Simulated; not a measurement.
Input (RPA@PBE/cc-pV(Q+d)Z): A basis named .json is the Basis Set Exchange file of that set.

Input:
```yaml
crystal:
  periodic: [false, false, false]
  atoms:
    - {symbol: Si, position_ang: [0.41461912, -0.24657735, 0.36204208]}
    - {symbol: F, position_ang: [-0.92783069, -0.92691346, -0.41534054]}
    - {symbol: F, position_ang: [0.32284718, 1.29476318, -0.33452072]}
    - {symbol: H, position_ang: [-0.35981604, 0.14143532, 1.68016218]}
basis:
  gaussian:
    orbitals: cc-pV_Q+d_Z.json
hamiltonian:
  xc: pbe
total_charge: -1
magnetization: {spin_polarized: false}
correlation: {method: rpa, electrons: outside_noble_gas}
```

Output:

```
WARN dft: RAYON_NUM_THREADS=1 ignored (pool sized by the plan → 1); use --threads N
Functional definition: PBE
integrals: 0.34 GiB planned
1256 factors; integrals over basis functions are off by at most 9.2e-4 eV
mean field: 0.98 GiB planned
mean field evaluation 1: about -13321.8455 eV, gradient 4.0e1 eV
mean field evaluation 2: about -13321.8433 eV, gradient 4.0e1 eV
mean field evaluation 4: about -13324.8594 eV, gradient 5.1e0 eV
mean field evaluation 8: about -13324.9430 eV, gradient 6.1e-2 eV
mean field evaluation 16: about -13324.9430 eV, gradient 2.3e-5 eV
mean field -13324.94298689 eV, -489.6826227974 hartree, gradient 2.5e-6 eV, S^2 0.000000; 0 other end points of the search recorded, 0 dependent functions left out
7 core orbitals not correlated
reference -13294.67114990 eV, -488.5701533070 hartree; 10, 10 occupied and 187, 187 virtual orbitals, 1256 factors
Total energy: -13324.27415355 eV, -489.6580436254 hartree
```
